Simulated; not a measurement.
Exchange energies: the exact (Fock) value of the Kohn-Sham orbitals and density-functional approximations, as 100 (|E| - |E exact|)/|E exact|, negative where the magnitude is too small. Species: La3+ [Xe]; Te4+ [Kr] 4d10 5s2. Method: non-relativistic Kohn-Sham, exchange-only PBE, spin-polarised, spherical densities, point nucleus; computed with a radial shooting solver on a logarithmic mesh with Libxc functionals. Every spin shell is full or empty, so the densities are truly spherical. Functionals are evaluated on that one density, not self-consistently.

functional           La3+      Te4+
exact (hartree)  -193.684  -167.566
LDA                 -4.63     -4.80
PBEsol              -2.18     -2.24
PW91                -0.01     -0.01
OPTX                +1.35     +1.28
G96                 +0.36     +0.35
APBE                +0.28     +0.31
revTPSS             -0.94     -0.92
r2SCAN              -0.14     -0.11
Tao-Mo              -0.83     -0.81
TASK                -2.18     -2.21

Of two timed runs behind this, the shorter took 0.23 s of wall time and the longer 0.24 s, on one thread (processor not recorded).
